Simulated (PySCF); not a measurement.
## Correlation energy of At⁺ (astatine, charge +1)

[Xe] 4f14 5d10 6s2 6p4, high-spin 3P determinant. Computed with PySCF 2.14 in cc-pVTZ-PP with ECP60MDF (5s4p3d1f, 39 functions), with scalar relativity through the core potential. Frozen: 5s2 5p6 5d10; 6 electrons correlated.

MP2 pair energies summed by pair of shells (mhartree):

```json
{"pair": "6p-6p", "energy": "-35.04", "share (%)": "47.5"}
{"pair": "6s-6p", "energy": "-33.14", "share (%)": "44.9"}
{"pair": "6s-6s", "energy": "-5.61", "share (%)": "7.6"}
```

Total MP2 correlation energy: -73.78 mhartree.

Same-spin part -16.99 and opposite-spin part -56.79 mhartree; SCS-MP2 scales them by 1/3 and 6/5 to -73.81 mhartree.

| level | correlation energy (mhartree) |
| --- | --- |
| CCSD | -88.14 |
| (T) | -2.05 |
| CCSD(T) | -90.19 |

Diagnostics: T1 = 0.0059, D1 = 0.0166, largest double amplitude 0.046.

Spin-orbit coupling is strong in this species (close to jj coupling), so the high-spin LS determinant is a model state, not a physical level.

Cost of the coupled-cluster step: 0.4 s of wall time on 1 thread of Neoverse-V1 (shared host), for 6 correlated electrons.

Spin-orbit coupling is strong in this species, so the high-spin LS determinant is a model state.
